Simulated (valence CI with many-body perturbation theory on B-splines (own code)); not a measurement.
E1 line list for Mt CIII

Method: configuration interaction combined with many-body perturbation theory (CI+MBPT): five valence electrons over a frozen Dirac-Fock core [He], radial functions for each j: 9 s, 9 p, 8 d, 6 f, 3 g, 1 h, with the one-electron correlation potential Σ1, the two-electron term Σ2, the three-electron term Σ3, Breit, model QED; selected CI, second order for the rest (own B-spline code, finite nucleus).

No measured spectrum was set against this ion. As an estimate, large intervals hold to a few tenths of a per cent, small ones and those within an open d or f shell to about a per cent. Among the levels kept, up to 1600 cm⁻¹ of a level comes from second order outside the variational space, and about a tenth of that is noise between levels of different J, which matters for small intervals.

Lines 51 to 100 of 284 in falling wavelength, among levels below 258540 × 10³ cm⁻¹, chosen from the strongest by gf and those to the six lowest levels. Wavelengths and rates use the calculated energies. Electric multipoles are in the length gauge, E1 and E2 with the static RPA response of the core. Weak lines are less certain than strong ones. Lines between different terms over intervals too small for the method are left out, as are lines whose strength nearly cancels. The highest levels of a list are the least certain.

Levels are named by their leading jj configuration (3d3/2^4 stands for four electrons in 3d with j = 3/2), which in mixed levels can hold well under half, so a name can repeat and another be missing. Letters in brackets count levels of one name in rising energy.

```
λ vac (nm)                               Upper                               Lower   A (s⁻¹)  log gf  Branch %
    0.4146  (2s^2 2p1/2 2p3/2 3p3/2) J=1/2 [a]         (2s^2 2p1/2 2p3/2 3s) J=1/2  6.30e+13   -0.49      48.5
    0.4146  (2s 2p1/2^2 2p3/2 3d3/2) J=1/2 [a]  (2s 2p1/2^2 2p3/2 3p1/2) J=3/2 [a]  7.62e+13   -0.41       8.1
    0.4143  (2s^2 2p1/2 2p3/2 3p3/2) J=5/2 [a]         (2s^2 2p1/2 2p3/2 3s) J=5/2  4.54e+12   -1.15       3.5
    0.4143  (2s^2 2p1/2 2p3/2 3d3/2) J=3/2 [a]      (2s^2 2p1/2 2p3/2 3p1/2) J=1/2  4.18e+13   -0.37       1.3
    0.4143  (2s^2 2p1/2 2p3/2 3p3/2) J=3/2 [a]         (2s^2 2p1/2 2p3/2 3s) J=1/2  2.07e+13   -0.67      15.7
    0.4142      (2s^2 2p1/2 2p3/2 3d3/2) J=7/2      (2s^2 2p1/2 2p3/2 3p1/2) J=5/2  7.53e+13    0.19      16.8
    0.4140  (2s^2 2p1/2 2p3/2 3d5/2) J=3/2 [a]     (2s 2p1/2^2 2p3/2 3s) J=3/2 [b]  1.51e+13   -0.81       0.4
    0.4140  (2s 2p1/2^2 2p3/2 3d3/2) J=1/2 [b]      (2s 2p1/2^2 2p3/2 3p1/2) J=1/2  6.57e+13   -0.47       2.9
    0.4134      (2s^2 2p1/2 2p3/2 3p3/2) J=7/2         (2s^2 2p1/2 2p3/2 3s) J=5/2  1.04e+14    0.33      79.0
    0.4134  (2s^2 2p1/2 2p3/2 3p3/2) J=3/2 [a]         (2s^2 2p1/2 2p3/2 3s) J=5/2  1.36e+13   -0.86      10.3
    0.4134  (2s 2p1/2^2 2p3/2 3p3/2) J=5/2 [a]     (2s 2p1/2^2 2p3/2 3s) J=3/2 [a]  4.22e+13   -0.19       4.8
    0.4129      (2s 2p1/2^2 2p3/2 3p3/2) J=7/2         (2s 2p1/2^2 2p3/2 3s) J=5/2  1.04e+14    0.33      86.7
    0.4128  (2s^2 2p1/2 2p3/2 3p3/2) J=5/2 [a]     (2s^2 2p1/2 2p3/2 3s) J=3/2 [a]  1.01e+14    0.19      78.8
    0.4122  (2s^2 2p1/2 2p3/2 3p3/2) J=1/2 [a]     (2s^2 2p1/2 2p3/2 3s) J=3/2 [a]  1.50e+13   -1.12      11.6
    0.4121  (2s^2 2p1/2 2p3/2 3d3/2) J=1/2 [a]      (2s^2 2p1/2 2p3/2 3p1/2) J=1/2  6.79e+13   -0.46       2.8
    0.4119  (2s^2 2p1/2 2p3/2 3p3/2) J=3/2 [a]     (2s^2 2p1/2 2p3/2 3s) J=3/2 [a]  7.18e+12   -1.14       5.4
    0.4116  (2s 2p1/2^2 2p3/2 3p3/2) J=1/2 [a]     (2s 2p1/2^2 2p3/2 3s) J=3/2 [a]  8.31e+13   -0.37       5.4
    0.4114  (2s^2 2p1/2 2p3/2 3d3/2) J=5/2 [b]      (2s^2 2p1/2 2p3/2 3p1/2) J=5/2  2.08e+13   -0.50       0.2
    0.4108  (2s 2p1/2^2 2p3/2 3p3/2) J=3/2 [b]     (2s 2p1/2^2 2p3/2 3s) J=3/2 [b]  3.15e+13   -0.50       1.1
    0.4107  (2s^2 2p1/2 2p3/2 3d3/2) J=5/2 [b]  (2s^2 2p1/2 2p3/2 3p1/2) J=3/2 [a]  7.62e+12   -0.94       0.1
    0.4107  (2s^2 2p1/2 2p3/2 3d5/2) J=3/2 [a]         (2s 2p1/2^2 2p3/2 3s) J=1/2  1.81e+13   -0.74       0.4
    0.4106  (2s^2 2p1/2 2p3/2 3d3/2) J=3/2 [b]      (2s^2 2p1/2 2p3/2 3p1/2) J=5/2  1.59e+13   -0.79       0.1
    0.4105          (2s^2 2p1/2^2 3p3/2) J=3/2             (2s^2 2p1/2^2 3s) J=1/2  1.07e+14    0.04      87.2
    0.4099  (2s^2 2p1/2 2p3/2 3d3/2) J=3/2 [b]  (2s^2 2p1/2 2p3/2 3p1/2) J=3/2 [a]  1.65e+13   -0.78       0.2
    0.4098  (2s^2 2p1/2 2p3/2 3d5/2) J=5/2 [b]     (2s 2p1/2^2 2p3/2 3s) J=3/2 [b]  4.17e+12   -1.20       0.0
    0.4098  (2s 2p1/2^2 2p3/2 3p3/2) J=3/2 [a]         (2s 2p1/2^2 2p3/2 3s) J=5/2  2.13e+13   -0.67       2.2
    0.4088  (2s^2 2p1/2 2p3/2 3p3/2) J=3/2 [b]     (2s^2 2p1/2 2p3/2 3s) J=3/2 [b]  2.03e+13   -0.69      16.1
    0.4087  (2s 2p1/2^2 2p3/2 3p3/2) J=1/2 [b]         (2s 2p1/2^2 2p3/2 3s) J=1/2  7.00e+13   -0.46       3.7
    0.4083  (2s^2 2p1/2 2p3/2 3p3/2) J=5/2 [b]     (2s^2 2p1/2 2p3/2 3s) J=3/2 [b]  5.34e+13   -0.10      40.6
    0.4076  (2s^2 2p1/2 2p3/2 3p3/2) J=3/2 [b]         (2s^2 2p1/2 2p3/2 3s) J=1/2  3.96e+13   -0.40      31.4
    0.4075  (2s 2p1/2^2 2p3/2 3p3/2) J=3/2 [b]         (2s 2p1/2^2 2p3/2 3s) J=1/2  4.03e+13   -0.40       1.4
    0.4073  (2s^2 2p1/2 2p3/2 3d3/2) J=1/2 [b]  (2s^2 2p1/2 2p3/2 3p1/2) J=3/2 [a]  2.70e+13   -0.87       0.2
    0.4067  (2s^2 2p1/2 2p3/2 3p3/2) J=3/2 [b]         (2s^2 2p1/2 2p3/2 3s) J=5/2  8.09e+12   -1.10       6.4
    0.4062  (2s^2 2p1/2 2p3/2 3p3/2) J=5/2 [b]         (2s^2 2p1/2 2p3/2 3s) J=5/2  5.42e+13   -0.09      41.2
    0.4057  (2s 2p1/2^2 2p3/2 3p3/2) J=5/2 [a]         (2s 2p1/2^2 2p3/2 3s) J=5/2  5.88e+13   -0.06       6.6
    0.4053  (2s^2 2p1/2 2p3/2 3p3/2) J=3/2 [b]     (2s^2 2p1/2 2p3/2 3s) J=3/2 [a]  4.31e+13   -0.37      34.1
    0.4020  (2s^2 2p1/2 2p3/2 3p3/2) J=1/2 [b]     (2s^2 2p1/2 2p3/2 3s) J=3/2 [b]  8.31e+13   -0.40      52.5
    0.4019      (2s^2 2p1/2 2p3/2 3d5/2) J=1/2         (2s 2p1/2^2 2p3/2 3s) J=1/2  1.26e+13   -1.22       0.2
    0.4008  (2s^2 2p1/2 2p3/2 3p3/2) J=1/2 [b]         (2s^2 2p1/2 2p3/2 3s) J=1/2  3.22e+13   -0.81      20.4
    0.3975  (2s 2p1/2^2 2p3/2 3p3/2) J=5/2 [b]     (2s 2p1/2^2 2p3/2 3s) J=3/2 [a]  1.06e+13   -0.82       0.5
    0.3078             (2s^2 2p1/2^2 5s) J=1/2          (2s^2 2p1/2^2 4p1/2) J=1/2  3.37e+13   -1.02       3.2
    0.3001          (2s^2 2p1/2^2 5p1/2) J=1/2             (2s^2 2p1/2^2 4s) J=1/2  1.19e+14   -0.49      18.4
    0.1992          (2s^2 2p1/2^2 4p1/2) J=1/2          (2s^2 2p1/2^2 3d3/2) J=3/2  1.85e+14   -0.66      24.1
    0.1970             (2s^2 2p1/2^2 4s) J=1/2          (2s^2 2p1/2^2 3p3/2) J=3/2  4.87e+14   -0.25      38.6
    0.1821          (2s^2 2p1/2^2 4p3/2) J=3/2          (2s^2 2p1/2^2 3d5/2) J=5/2  6.73e+13   -0.87      32.3
    0.1739          (2s^2 2p1/2^2 4f5/2) J=5/2          (2s^2 2p1/2^2 3d5/2) J=5/2  9.98e+13   -0.57       5.9
    0.1712          (2s^2 2p1/2^2 4f7/2) J=7/2          (2s^2 2p1/2^2 3d5/2) J=5/2  1.54e+15    0.73      95.3
    0.1634          (2s^2 2p1/2^2 4d3/2) J=3/2          (2s^2 2p1/2^2 3p3/2) J=3/2  1.43e+14   -0.64      20.0
    0.1607          (2s^2 2p1/2^2 4f5/2) J=5/2          (2s^2 2p1/2^2 3d3/2) J=3/2  1.54e+15    0.55      91.9
    0.1582          (2s^2 2p1/2^2 4d5/2) J=5/2          (2s^2 2p1/2^2 3p3/2) J=3/2  7.68e+14    0.24      24.1
```

Cost: the run behind this took 2.8 min on one thread of Arm Neoverse V1. The host was shared with other jobs, which can slow a run.
